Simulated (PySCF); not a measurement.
Mapped SMILES: `[Br:1][c:2]1[cH:3][cH:4][s:5][cH:6]1`. Hydrogens are named by the atom that carries them.

Geometry: PBE0-D3(BJ)/def2-SVP; GIAO absolute shieldings from PySCF 2.14.0 with density-fitted response routines, gas phase, non-relativistic, averaged over equivalent atoms.

At PBE0/aug-cc-pVDZ (182 basis functions, 35 s wall time on 1 thread of an Arm Neoverse N1, shared host):
```csv
atoms,σ (ppm)
Br1,2261.3
C4,67.2
C3,68.1
C2,69.4
C6,69.4
S5,333.9
H(C4),23.96
H(C6),24.20
H(C3),24.30
```

Question: What do these become at B97-2/pcSseg-2?

Answer: 
```tsv
atoms	σ at B97-2/pcSseg-2	change
Br1	2122.7	-138.6
C4	49.4	-17.8
C3	46.8	-21.3
C2	49.4	-20.0
C6	51.7	-17.7
S5	257.6	-76.3
H(C4)	24.01	+0.05
H(C6)	24.17	-0.03
H(C3)	24.18	-0.12
```

The largest change is at Br1 (bromine bonded to C). Cost: 292 basis functions, 34 s wall time on 1 thread of an Arm Neoverse V2, shared host. The order of the carbon signals changes between the two levels.

Spin–orbit coupling is missing: it shields a carbon bonded to bromine, so the measured shift of such a carbon is lower than the computed one.
